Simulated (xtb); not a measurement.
Someone meant to run GFN2-xTB with ALPB(water) (xtb) on aluminum atom (Al), doublet (GFN-xTB shapes and energies of metal compounds can be far from the true ones).

Here is a job for xtb.
```
$ xtb mol.xyz --gfn 2 --chrg 0 --uhf 1 --alpb water --json

# file mol.xyz
1
Al    0.00000000    0.00000000    0.00000000
```

What the program printed (banner, timings and long lists left out):

```
########################################################################
[ERROR] Program stopped due to fatal error
-2- reading geometry input 'mol.xyz' failed
-1- Error: Atom number missmatch in xyz file
 --> mol.xyz:1:1
  |
1 | 1
  | ^ found 0 atoms in input
  |
########################################################################
```

Question: Why isn't this the intended calculation, and what should change?

Answer: The XYZ file lacks its comment line. The program stops before any SCF cycle: `-1- Error: Atom number missmatch in xyz file`. Mend: add the second line.
```diff
 1
+
```
The mended run converges to -0.90472 Eh.
